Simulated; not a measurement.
The numbers below are computed, except where a source is named.
Correlation energies from several functionals, in hartree. Species: Mt4+ [Rn] 5f14 6d5; No+ [Rn] 5f14 7s1; Ru3+ [Kr] 4d5; Be2+ [He]. Code: a radial shooting solver on a logarithmic mesh with Libxc functionals. Model: non-relativistic Kohn-Sham, LDA (Slater exchange, Perdew-Wang correlation), spin-polarised, spherical densities, point nucleus. Every spin shell is full or empty, so the densities are truly spherical. Functionals are evaluated on that one density, not self-consistently.

PW92: Mt4+ -11.601; No+ -10.935; Ru3+ -3.9144; Be2+ -0.14967
PZ: Mt4+ -11.611; No+ -10.949; Ru3+ -3.9059; Be2+ -0.14894
Wigner: Mt4+ -5.6435; No+ -5.4706; Ru3+ -2.1031; Be2+ -0.10416
PBE: Mt4+ -7.0139; No+ -6.5911; Ru3+ -2.1334; Be2+ -0.045606
LYP: Mt4+ -5.9030; No+ -5.6248; Ru3+ -2.0494; Be2+ -0.049146
P86: Mt4+ -7.8328; No+ -7.3725; Ru3+ -2.4159; Be2+ -0.048015
r2SCAN: Mt4+ -7.0541; No+ -6.6685; Ru3+ -2.1371; Be2+ -0.041486
Tao-Mo: Mt4+ -6.8917; No+ -6.4737; Ru3+ -2.0528; Be2+ -0.031651

Timing: 4 timed runs behind this took 0.11 to 0.52 s of wall time each, on one thread (processor not recorded).
